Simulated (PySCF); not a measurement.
**HOMO energy and vertical ionisation energy**

ωB97X-D3(BJ)/ma-def2-TZVP single points (PySCF) on relaxed neutral molecules. The ionisation energy is the difference of two SCF energies at the neutral's structure.

| molecule | −ε(HOMO) / eV | vertical ionisation energy / eV |
| --- | --- | --- |
| 1,2,4-trifluorobenzene, `Fc1ccc(F)c(F)c1` (C6H3F3) | 9.50 | 9.37 |
| `C=C(F)F` (C2H2F2) | 10.21 | 10.44 |
| `CC(=O)C(F)(F)F` (C3H3F3O) | 10.90 | 10.90 |
| 3,3,3-trifluoropropene, `C=CC(F)(F)F` (C3H3F3) | 11.24 | 11.31 |
| trifluoroacetic acid, `O=C(O)C(F)(F)F` (C2HF3O2) | 11.82 | ? |
| methylene fluoride, `FCF` (CH2F2) | 12.49 | 13.09 |
| fluoroform, `FC(F)F` (CHF3) | 13.98 | 14.57 |

Task: Fit a straight line to the complete rows and predict the ionisation energy of trifluoroacetic acid, `O=C(O)C(F)(F)F` (C2HF3O2).

Result: IE = -1.641 + 1.164·(−ε) (6 points, rms 0.14 eV, correlation 0.997). At 11.82 this gives 12.12 eV; the calculation itself gave 11.95 eV, so the fit is off by 0.17.

(trifluoroacetic acid) Hardware: 1 thread of Arm Neoverse V2, shared with other jobs. Command: `OMP_NUM_THREADS=1 python redox_run.py task.json out`. Structures, frequencies and single points: 9.6 min.
